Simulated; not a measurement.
`N[SiH2]B[CH2][AlH2]` + `CCCS` → `CCC[S][AlH2]` + `CB[SiH2]N`  (ligand exchange at the Al–C bond)

Program: an electronic-structure code. Geometries: PBE0-D4/def2-TZVP. ΔE: electronic, gas phase. CCSD(T)/CBS adds triple-zeta CCSD(T) − MP2 to the extrapolated MP2 energy (def2 sets, frozen cores). DFT in def2-TZVPP. B3LYP here is the variant with VWN-RPA as its local correlation; programs differ in this. Each species was taken in one conformer, which may not be the lowest. Close contacts that the SMILES don't draw, and that count in the energies: H···Al 1.86 Å in `N[SiH2]B[CH2][AlH2]`.

```json
{"level": "r2SCAN-D4", "ΔE (kJ/mol)": "-35.6"}
{"level": "B3LYP-D4", "ΔE (kJ/mol)": "-51.5"}
{"level": "CCSD/def2-TZVPP", "ΔE (kJ/mol)": "-51.8"}
{"level": "CCSD/CBS(def2)", "ΔE (kJ/mol)": "-53.8"}
```

Problem. What does CCSD(T)/CBS give? (An estimate is asked.)

Solution. Computed: -45.3 kJ/mol. The listed levels differ from it by 9.7, -6.2, -6.5, -8.5 kJ/mol.

Largest T1 diagnostic among the species: 0.013.

In def2-TZVPP, CCSD(T) changes the Hartree–Fock value by +54.9 kJ/mol (the triples alone add +8.5 kJ/mol) and MP2 changes it by +54.9 kJ/mol. The D4 term adds +8.0 kJ/mol with B3LYP and +4.0 kJ/mol with PBE0; it sums over pairs of atoms, weighted by their polarisabilities, and B3LYP, whose exchange is more repulsive, gets the larger term.

CCSD(T)/CBS has its own doubt, a few kJ/mol and more with outer-core shells, so smaller differences from it don't rank the levels.

Wall-clock times of runs on species here (12 to 14 atoms): PBE0-D4/def2-TZVPP single point (4 runs), 2.4 to 4.9 s each; B3LYP-D4/def2-TZVPP single point (4 runs), 3.1 to 8 s each; PBE0-D4/def2-TZVP relaxation (4 runs), 14 s to 2.5 min each; CCSD(T)/def2-TZVPP single point (4 runs), 72 s to 15 min each. They ran on 2 to 4 threads of various Arm Neoverse and Intel Xeon processors. The hosts were shared, so the times are rough. The program was a development build.
